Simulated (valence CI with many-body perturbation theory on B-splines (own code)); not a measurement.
E1 line list for At⁵¹⁺

Computed by configuration interaction combined with many-body perturbation theory (CI+MBPT): six valence electrons over a frozen Dirac-Fock core [Ar] 3d10, radial functions for each j: 9 s, 9 p, 8 d, 6 f, 3 g, 1 h, with the one-electron correlation potential Σ1, the two-electron term Σ2, the three-electron term Σ3, Breit, model QED; selected CI, second order for the rest, scaled by the run's own slope (own B-spline code, finite nucleus).

The last digits are not significant, and no measured levels were compared; by estimate large intervals hold to a few tenths of a per cent, small ones and those within an open d or f shell to about a per cent. Among the levels kept, up to 630 cm⁻¹ of a level comes from second order outside the variational space, and about a tenth of that is noise between levels of different J, which matters for small intervals.

Lines 1 to 50 of 147 in falling wavelength, among levels below 3708.4 × 10³ cm⁻¹, chosen from the strongest by gf and those to the six lowest levels. Wavelengths and rates use the calculated energies. Electric multipoles are in the length gauge with retardation, E1 and E2 with the static RPA response of the core. Weak lines are less certain than strong ones. Lines between different terms over intervals too small for the method are left out, as are lines whose strength nearly cancels. The highest levels of a list are the least certain.

Levels are named by their leading jj configuration (3d3/2^4 stands for four electrons in 3d with j = 3/2), which in mixed levels can hold well under half, so a name can repeat and another be missing. Letters in brackets count levels of one name in rising energy.

```csv
λ vac (Å),Upper,Lower,A (s⁻¹),log gf,Branch %
10480,(4s^2 4p1/2^2 4p3/2 4d3/2) J=1,(4s^2 4p1/2 4p3/2^3) J=1,2.01e+01,-6.00,0.0
9164,(4s^2 4p1/2^2 4d3/2^2) J=2,(4s^2 4p1/2 4p3/2^2 4d3/2) J=3 [a],1.79e+02,-4.95,0.0
3921,(4s^2 4p1/2 4p3/2^3) J=1,(4s^2 4p1/2^2 4p3/2 4d3/2) J=2,2.14e+02,-5.83,0.0
3298,(4s^2 4p1/2^2 4d3/2 4d5/2) J=3,(4s^2 4p1/2 4p3/2^2 4d5/2) J=4 [b],3.87e+03,-4.36,0.0
2981,(4s^2 4p1/2 4p3/2^3) J=2,(4s^2 4p1/2^2 4p3/2 4d3/2) J=1,5.64e+03,-4.43,0.0
2250,(4s^2 4p1/2^2 4d3/2 4d5/2) J=4,(4s^2 4p1/2 4p3/2^2 4d5/2) J=5,1.68e+04,-3.94,0.0
1662,(4s^2 4p1/2^2 4d3/2 4d5/2) J=4,(4s^2 4p1/2 4p3/2^2 4d5/2) J=4 [b],1.01e+04,-4.42,0.0
1458,(4s^2 4p1/2 4p3/2^3) J=2,(4s^2 4p1/2^2 4p3/2 4d3/2) J=2,1.72e+04,-4.56,0.0
1397,(4s^2 4p1/2^2 4d3/2 4d5/2) J=1,(4s^2 4p1/2 4p3/2^2 4d5/2) J=0,1.46e+04,-4.89,0.0
1288,(4s^2 4p1/2^2 4d3/2 4d5/2) J=1,(4s^2 4p1/2 4p3/2^2 4d5/2) J=1 [a],1.34e+04,-5.00,0.0
1219,(4s^2 4p1/2 4p3/2^2 4d5/2) J=1 [b],(4s^2 4p1/2^2 4d3/2 4d5/2) J=1,2.70e+04,-4.74,0.0
1120,(4s^2 4p1/2^2 4d3/2 4d5/2) J=3,(4s^2 4p1/2 4p3/2^2 4d5/2) J=3 [a],1.80e+04,-4.63,0.0
1073,(4s^2 4p1/2 4p3/2^2 4d3/2) J=1 [b],(4s^2 4p3/2^4) J=0,7.66e+04,-4.40,0.0
1058,(4s^2 4p1/2 4p3/2^2 4d5/2) J=2 [b],(4s^2 4p1/2^2 4d3/2 4d5/2) J=2,2.30e+04,-4.71,0.0
1049,(4s^2 4p1/2 4p3/2^2 4d5/2) J=3 [b],(4s^2 4p1/2^2 4d3/2 4d5/2) J=3,1.18e+04,-4.87,0.0
979.8,(4s^2 4p1/2 4p3/2^2 4d3/2) J=1 [b],(4s^2 4p1/2^2 4d3/2^2) J=0,8.70e+04,-4.43,0.0
952.5,(4s^2 4p1/2 4p3/2^2 4d5/2) J=1 [b],(4s^2 4p1/2^2 4d3/2 4d5/2) J=2,2.73e+04,-4.95,0.0
852.1,(4s^2 4p1/2^2 4d3/2 4d5/2) J=4,(4s^2 4p1/2 4p3/2^2 4d5/2) J=4 [a],1.02e+04,-5.00,0.0
777.1,(4s^2 4p1/2^2 4d3/2 4d5/2) J=2,(4s^2 4p1/2 4p3/2^2 4d5/2) J=3 [a],2.39e+04,-4.97,0.0
722.6,(4s^2 4p1/2^2 4d3/2^2) J=0,(4s^2 4p1/2 4p3/2^2 4d3/2) J=1 [a],1.18e+05,-5.03,0.0
704.7,(4s^2 4p1/2 4p3/2^2 4d5/2) J=3 [c],(4s^2 4p1/2^2 4d3/2 4d5/2) J=2,2.61e+04,-4.87,0.0
679.3,(4s^2 4p3/2^4) J=0,(4s^2 4p1/2 4p3/2^2 4d3/2) J=1 [a],2.84e+05,-4.71,0.0
598.5,(4s^2 4p1/2 4p3/2^2 4d3/2) J=3 [b],(4s^2 4p1/2^2 4d3/2^2) J=2,2.85e+05,-3.97,0.0
558.3,(4s^2 4p1/2 4p3/2^2 4d3/2) J=2 [c],(4s^2 4p1/2^2 4d3/2^2) J=2,3.54e+05,-4.08,0.0
551.6,(4s^2 4p1/2 4p3/2^2 4d5/2) J=3 [c],(4s^2 4p1/2^2 4d3/2 4d5/2) J=3,7.04e+04,-4.65,0.0
521.3,(4s^2 4p1/2 4p3/2^2 4d3/2) J=1 [b],(4s^2 4p1/2^2 4d3/2^2) J=2,7.64e+04,-5.03,0.0
504.4,(4s^2 4p1/2^2 4d3/2 4d5/2) J=3,(4s^2 4p1/2 4p3/2^2 4d3/2) J=2 [c],3.64e+05,-4.01,0.0
475.5,(4s^2 4p1/2^2 4d3/2 4d5/2) J=3,(4s^2 4p1/2 4p3/2^2 4d3/2) J=3 [b],1.79e+05,-4.37,0.0
444.6,(4s^2 4p1/2^2 4d3/2 4d5/2) J=2,(4s^2 4p1/2 4p3/2^2 4d3/2) J=1 [b],5.80e+05,-4.07,0.0
420.8,(4s^2 4p1/2^2 4d3/2 4d5/2) J=2,(4s^2 4p1/2 4p3/2^2 4d3/2) J=2 [c],8.85e+05,-3.93,0.0
416.4,(4s^2 4p1/2^2 4d3/2 4d5/2) J=4,(4s^2 4p1/2 4p3/2^2 4d3/2) J=3 [b],4.03e+05,-4.03,0.0
403.5,(4s^2 4p1/2^2 4d3/2 4d5/2) J=1,(4s^2 4p1/2 4p3/2^2 4d3/2) J=1 [b],1.20e+06,-4.06,0.0
383.8,(4s^2 4p1/2^2 4d3/2 4d5/2) J=1,(4s^2 4p1/2 4p3/2^2 4d3/2) J=2 [c],4.39e+05,-4.54,0.0
379.6,(4s^2 4p1/2 4p3/2^2 4d5/2) J=1 [a],(4s^2 4p3/2^4) J=0,4.31e+06,-3.55,0.0
340.0,(4s^2 4p1/2^2 4d3/2 4d5/2) J=3,(4s^2 4p1/2 4p3/2^2 4d3/2) J=2 [b],1.19e+05,-4.84,0.0
315.4,(4s^2 4p1/2^2 4p3/2 4d5/2) J=2,(4s^2 4p1/2 4p3/2^3) J=2,6.25e+06,-3.33,0.0
277.7,(4s^2 4p1/2^2 4p3/2 4d5/2) J=2,(4s^2 4p1/2 4p3/2^3) J=1,5.98e+06,-3.46,0.0
263.6,(4s^2 4p1/2^2 4d3/2 4d5/2) J=4,(4s^2 4p1/2 4p3/2^2 4d3/2) J=4,2.35e+06,-3.66,0.0
257.6,(4s^2 4p1/2^2 4d3/2 4d5/2) J=3,(4s^2 4p1/2 4p3/2^2 4d3/2) J=3 [a],2.64e+06,-3.74,0.0
239.2,(4s^2 4p1/2^2 4d3/2 4d5/2) J=4,(4s^2 4p1/2 4p3/2^2 4d3/2) J=3 [a],4.24e+05,-4.48,0.0
236.9,(4s^2 4p1/2^2 4p3/2 4d5/2) J=3,(4s^2 4p1/2 4p3/2^3) J=2,1.87e+05,-4.96,0.0
236.3,(4s^2 4p1/2 4p3/2^2 4d5/2) J=1 [b],(4s^2 4p3/2^4) J=0,7.27e+06,-3.74,0.0
234.5,(4s^2 4p1/2^2 4d3/2 4d5/2) J=3,(4s^2 4p1/2 4p3/2^2 4d3/2) J=2 [a],1.13e+06,-4.19,0.0
217.2,(4s^2 4p1/2^2 4p3/2 4d5/2) J=1,(4s^2 4p1/2 4p3/2^3) J=2,1.26e+07,-3.57,0.0
215.0,(4s^2 4p3/2^4) J=0,(4s 4p1/2^2 4p3/2^3) J=1,5.27e+07,-3.44,3.5
214.9,(4s^2 4p1/2^2 4d3/2 4d5/2) J=2,(4s^2 4p1/2 4p3/2^2 4d3/2) J=1 [a],5.18e+06,-3.75,0.0
214.7,(4s^2 4p1/2^2 4d3/2 4d5/2) J=2,(4s^2 4p1/2 4p3/2^2 4d3/2) J=2 [a],7.99e+06,-3.56,0.0
207.1,(4s^2 4p1/2^2 4d3/2 4d5/2) J=1,(4s^2 4p1/2 4p3/2^2 4d3/2) J=0,8.85e+06,-3.77,0.0
204.8,(4s^2 4p1/2^2 4d3/2 4d5/2) J=1,(4s^2 4p1/2 4p3/2^2 4d3/2) J=1 [a],1.41e+07,-3.57,0.0
204.7,(4s^2 4p1/2^2 4d3/2^2) J=2,(4s 4p1/2^2 4p3/2^3) J=2,2.89e+05,-5.04,0.0
```

(1) How does gf follow from A for the line at 777.1 Å?

Answers

(1) gf = 1.4992 × (2J+1)_upper × A / σ², with σ = 128690 cm⁻¹ and 2J+1 = 5: gf = 1.08e-05.

Timing: the calculation behind this took 16 min (wall time) on one thread of Intel Xeon at 2.3 GHz. The host was shared, so the time is rough.
